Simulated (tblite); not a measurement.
Computed values, GFN2-xTB/tblite, gas phase, harmonic and unscaled. Errors from tens to a few hundred cm⁻¹ against measured bands are possible. Modes of hydrogen on silicon can be 10 to 20 % off. One conformer each. Open shells enter through the occupations alone, without spin polarisation, and single modes of such species can be off by tens of per cent. Thermal functions are those of the rigid rotor and harmonic oscillator, without mixing of conformers.

Question: Order these by their ideal-gas entropy at 200 K and 1 bar, highest first (J/(mol K)).
A. `[H]/N=[C]\C(C#N)(C#N)OC` [radical]
B. `C=C=CCCCC`
C. `C=C/C(C)=N/N=C\CC`
D. `C([Si]1(CSC1)C[SiH3])C`
E. `C=CCC1(C)CC1`
F. `CC[P@](C)(=O)C[SiH3]`

Answer: D (409.0), C (379.3), F (374.7), A (368.3), B (343.5), E (323.1).

```tsv
SMILES	atoms	mass (u)	symmetry number	modes under 300 cm⁻¹	ZPE (kJ/mol)	S translation (J/(mol K))	S rotation	S vibration	S spin	S	Cp
CC[Si]1(C[SiH3])CSC1	22	162.04	1	11	450.0	164.0	122.6	122.3	0.0	409.0	146.3
C=C/C(C)=N/N=C\CC	21	124.10	1	9	461.3	160.7	118.5	100.0	0.0	379.3	128.5
CC[P@](C)(=O)C[SiH3]	20	136.05	1	10	412.3	161.8	116.8	96.1	0.0	374.7	135.4
[H]/N=[C]\C(C#N)(C#N)OC	13	122.04	1	8	213.7	160.5	115.7	86.3	5.8	368.3	119.8
C=C=CCCCC	19	96.09	1	6	438.1	157.5	113.1	72.9	0.0	343.5	105.6
C=CCC1(C)CC1	19	96.09	1	4	441.5	157.5	110.5	55.1	0.0	323.1	96.5
```

Entropies and Cp are for 200 K and 1 bar.

Cost: 5 of the runs behind this (GFN2-xTB harmonic vibrations; inputs of 13 to 22 atoms) took 0.39 to 2.2 s of wall time each (median 0.8 s), on one thread of various Arm Neoverse and Intel Xeon processors. The hosts were shared with other jobs, which can slow a run.
